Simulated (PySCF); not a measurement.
## Property card for benzylamine (`NCc1ccccc1`)

Benzylamine, C7H9N.
Structure used (GFN2-xTB), in Å, numbered top down from 1:
```xyz
17
C7H9N angstrom
N      2.642   -0.253    0.492
C      1.762    0.810    0.018
C      0.316    0.384   -0.073
C     -0.173   -0.211   -1.229
C     -1.478   -0.668   -1.289
C     -2.309   -0.539   -0.190
C     -1.830    0.046    0.969
C     -0.525    0.502    1.027
H      2.585   -1.052   -0.132
H      2.342   -0.565    1.411
H      2.127    1.122   -0.964
H      1.865    1.651    0.709
H      0.473   -0.311   -2.091
H     -1.846   -1.124   -2.196
H     -3.330   -0.891   -0.237
H     -2.474    0.149    1.830
H     -0.155    0.961    1.934
```

Some functional groups and rings: benzene ring and amine.

**GFN2-xTB geometry**

```yaml
Point_group_of_the_GFN2-xTB_geometry: Cs
Rotational_constants_A_B_C_of_the_GFN2-xTB_geometry: 4.618, 1.497, 1.238 GHz
```

**wB97X-D/def2-SVPD ground state and vertical TDDFT (core frozen in the response) (PySCF)**

```yaml
Dipole_moment: 1.24 D
HOMO_energy: -8.57 eV
LUMO_energy: 1.43 eV
HOMO–LUMO_gap: 10.00 eV
Lowest_singlet_excitation: 5.46 eV (227 nm, f = 0.002)
Strongest_line_among_the_8_lowest_singlet_transitions: S6 at 7.18 eV (173 nm, f = 0.662)
Lowest_triplet_excitation_Tamm–Dancoff: 4.24 eV
Static_isotropic_polarisability: 88.0 au
Electronic_spatial_extent_⟨r²⟩_about_the_centre_of_nuclear_charge: 995 bohr²
```

**PBE0/pcSseg-1 ground state and GIAO shieldings, non-relativistic (PySCF)**

```yaml
Lowest_Hirshfeld_atomic_charge: -0.24 e on N1
Highest_Hirshfeld_atomic_charge: +0.10 e on H9/H10
13C_chemical_shifts_computed_TMS_as_zero_by_class: 153.5 (C3), 135.0 (C5/C7), 132.4 (C4/C8), 131.8 (C6), 54.6 (C2) ppm
1H_chemical_shifts_computed_TMS_as_zero_by_class: 7.65 (H14/H16), 7.53 (H15), 7.48 (H13/H17), 3.82 (H11/H12), 0.69 (H9/H10) ppm
Isotropic_shieldings_of_nuclei_other_than_C_and_H_by_class: 205 (N1) ppm
Mayer_bond_orders_between_heavy_atoms: N1–C2 1.04, C2–C3 1.03, C3–C4 1.39, C4–C5 1.44, C5–C6 1.43, C6–C7 1.43, C7–C8 1.44, C8–C3 1.39
```

From B3LYP/pcJ-1 indirect spin-spin coupling, non-relativistic, gas phase; spin–dipole term left out for some pairs (PySCF):

```yaml
Largest_of_the_computed_one-bond_spin–spin_couplings_means_over_like_bonds: 13C–1H +164.0 (C6–H15), 13C–1H +162.6 (C5–H14 and 1 like it), 13C–1H +160.8 (C4–H13 and 1 like it), 13C–1H +142.0 (C2–H11 and 1 like it), 15N–1H -66.1 (N1–H9 and 1 like it), 13C–13C +62.6 (C3–C4 and 1 like it), 13C–13C +62.4 (C4–C5 and 1 like it), 13C–13C +62.3 (C5–C6 and 1 like it) Hz
```

Monoisotopic mass (most abundant isotopes): 107.0735 u.

The principal polarisabilities are 61.5, 92.3 and 110.1 au; their mean is the isotropic value. The polarisability is 13.04 Å³ as a volume (1 au = 0.148185 Å³), or 1.52 au for each of the 58 electrons. The vertical singlet–triplet gap S1 − T1 is 1.22 eV (TDDFT singlet less Tamm–Dancoff triplet). The largest Löwdin shares of the HOMO are 0.41 on N1, 0.14 on C3 and 0.11 on C6.

One conformer stands for the species.

Wall time of the runs with 17 atoms in the input: PBE0/pcSseg-1 NMR shielding, 26 s; TDDFT wB97X-D/def2-SVPD, 62 s; B3LYP/pcJ-1 indirect spin-spin coupling, 78 s. They ran on one thread (processor not recorded). Each time covers all that its run computed.
